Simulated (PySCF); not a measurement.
**Zr(OEt)2Cl2: computed shieldings and shifts**

Zr(OEt)2Cl2, C4H10Cl2O2Zr, point group C1.

Geometry (Å), atoms numbered from 1 in this order:
```xyz
19

Zr   -1.542   -0.178   -1.412
O    -1.850   -0.018    0.448
C    -1.910    0.136    1.834
C    -0.538    0.034    2.465
H    -2.369    1.115    2.060
H    -2.583   -0.638    2.244
H    -0.605    0.161    3.556
H    -0.087   -0.948    2.259
H     0.132    0.812    2.068
O     0.304   -0.064   -1.803
C     1.681    0.021   -2.008
C     2.439    0.032   -0.699
H     1.996   -0.835   -2.631
H     1.894    0.937   -2.588
H     3.522    0.097   -0.881
H     2.141    0.894   -0.083
H     2.239   -0.887   -0.127
Cl   -2.628    1.629   -2.490
Cl   -2.300   -2.306   -2.126
```

GIAO calculations in PySCF 2.14 on the PBE0-D3(BJ)/def2-SVP structure: isolated species, scalar relativity only through the core potential, equivalent atoms averaged; basis pcSseg-1 (def2-TZVP on Zr).

(1) Give the isotropic shieldings (ppm) with KT2, PBE0.

(2) And the chemical shifts, against references computed in the same way?

(3) Which part of the shielding of Cl18/Cl19 depends on the functional?

Results:

(1) 
```
               atoms                          environment    KT2   PBE0
           Cl18/Cl19                chlorine bonded to Zr    540    576
              O2/O10               oxygen bonded to C, Zr   35.3   53.6
              C3/C11           carbon bonded to C, O, 2 H  107.4  111.3
              C4/C12              carbon bonded to C, 3 H  161.0  162.7
       H5/H6/H13/H14  hydrogen on a carbon bonded to C, O  26.75  27.07
H7/H8/H9/H15/H16/H17     hydrogen on a carbon bonded to C  29.81  29.91
  HOMO–LUMO gap (eV)                                    –   5.14   7.46
```

(2) 
```json
{"atoms": "Cl18/Cl19", "nucleus, reference": "35Cl, HCl", "KT2": "402", "PBE0": "368"}
{"atoms": "O2/O10", "nucleus, reference": "17O, H2O", "KT2": "295.4", "PBE0": "281.0"}
{"atoms": "C3/C11", "nucleus, reference": "13C, TMS", "KT2": "75.8", "PBE0": "73.1"}
{"atoms": "C4/C12", "nucleus, reference": "13C, TMS", "KT2": "22.2", "PBE0": "21.7"}
{"atoms": "H5/H6/H13/H14", "nucleus, reference": "1H, TMS", "KT2": "4.43", "PBE0": "4.20"}
{"atoms": "H7/H8/H9/H15/H16/H17", "nucleus, reference": "1H, TMS", "KT2": "1.37", "PBE0": "1.36"}
```

(3) Diamagnetic: KT2 1152, PBE0 1151 ppm; paramagnetic: KT2 -612, PBE0 -575 ppm. The diamagnetic part, set mainly by inner electrons, hardly moves; the paramagnetic part goes with low-lying magnetically allowed excitations and carries the spread.

Zr is described by an effective core potential, so it has no shielding of its own here; spin–orbit effects on the atoms bonded to it, which can be large, are absent, and the values of these neighbours are rough. Unscaled 17O shifts of doubly bonded oxygen tend to come out too high, by tens of ppm or more. Experimental scales use liquid or dissolved standards, which lie at an offset from isolated H2O (liquid H2O: subtract about 36 ppm).

Wall times with 19 atoms in the input: KT2/pcSseg-1 Zr:def2-TZVP NMR shielding, 64 s; PBE0/pcSseg-1 Zr:def2-TZVP NMR shielding, 65 s. They ran on one thread of Arm Neoverse V2. The times give a sense of scale, and aren't a controlled comparison. The hosts were shared, so the times are rough.
